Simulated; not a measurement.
Total energies of W(C6H5NMe2)(CO)3 (C11H11NO3W) from the program at PBE-D4/def2-TZVP, gas phase (1 Eh = 27.2114 eV = 2625.5 kJ/mol). The reference geometry is relaxed at PBE-D4/def2-SVP.

```
            state                    geometry  energy (Eh)
 charge 0 singlet                   reference   -772.94623
 charge 1 doublet                   reference   -772.68439
 charge 1 doublet  relaxed at PBE-D4/def2-SVP   -772.69410
charge -1 doublet                   reference   -772.95145
charge -1 doublet  relaxed at PBE-D4/def2-SVP   -772.95717
 charge 0 triplet  relaxed at PBE-D4/def2-SVP   -772.86156
```

In the def2 sets W takes a core potential; there is no spin–orbit coupling. Single mean-field runs in def2-TZVP are fitted with def2-universal-jkfit.

(1) Work out the vertical ionisation energy to the doublet.

(2) Work out the vertical electron affinity, to the doublet.

(3) Give the fundamental gap IE − EA, the Mulliken electronegativity (IE + EA)/2 and the hardness (IE − EA)/2.

(4) How much does the charge 1 doublet relax, and what is the adiabatic ionisation energy?

(5) How much does the charge -1 doublet relax, and what is the adiabatic electron affinity?

(6) Which of the charge 0 states is lowest, and how far above it are the others?

(1) E(charge 1 doublet) − E(charge 0 singlet) = -772.68439 − (-772.94623) = 0.26184 Eh = 7.13 eV. For comparison, −ε of the highest occupied level is 4.82 eV at this level, 2.31 eV less.

(2) E(charge 0 singlet) − E(charge -1 doublet) = -772.94623 − (-772.95145) = 0.00522 Eh = 0.14 eV. The basis lacks diffuse functions, which makes affinities too small.

(3) From the values in Eh: IE − EA = 0.26184 − 0.00522 = 0.25662 Eh = 6.98 eV; (IE + EA)/2 = 3.63 eV; (IE − EA)/2 = 3.49 eV. The HOMO–LUMO gap of the same run is 2.59 eV, 4.39 eV smaller than the fundamental gap.

(4) Relaxation: -772.68439 − (-772.69410) = 0.00971 Eh = 0.26 eV. Adiabatic ionisation energy: 0.25213 Eh = 6.86 eV, without zero-point energy. 

(5) Relaxation: -772.95145 − (-772.95717) = 0.00572 Eh = 0.16 eV. Adiabatic electron affinity: 0.01094 Eh = 0.30 eV, without zero-point energy. 

(6) The singlet. triplet: -772.86156 − (-772.94623) = 0.08467 Eh = 222.3 kJ/mol. A quintet, which d6 allows, wasn't run and may lie lower.

At PBE-D4/def2-TZVP the highest occupied level of the charge -1 doublet lies above zero (up to 2.04 eV). By energy differences its removal costs 0.14 eV (vertical, to the charge 0 singlet, at PBE-D4/def2-TZVP); self-interaction error and the lack of diffuse functions both raise the level. At PBE-D4/def2-TZVP the highest occupied level of the relaxed charge -1 doublet lies above zero (up to 1.38 eV). By energy differences its removal costs 0.30 eV (each at its own geometry, to the charge 0 singlet, at PBE-D4/def2-TZVP); self-interaction error and the lack of diffuse functions both raise the level.

Cost: 6 timed runs behind this (PBE-D4/def2-TZVP single point; inputs of 27 atoms) took 4.9 to 13 s of wall time each (median 8.5 s), on one NVIDIA H100 GPU, with 2 threads of AMD EPYC 7R13. Launch command: `dft run in.yaml --threads 2 --pin off --events-out ev --progress --plain --max-ram 22528MiB --backend cuda --devices 0, --max-vram 18GiB`. The hosts and some GPUs were shared with other jobs. The program was a development build.
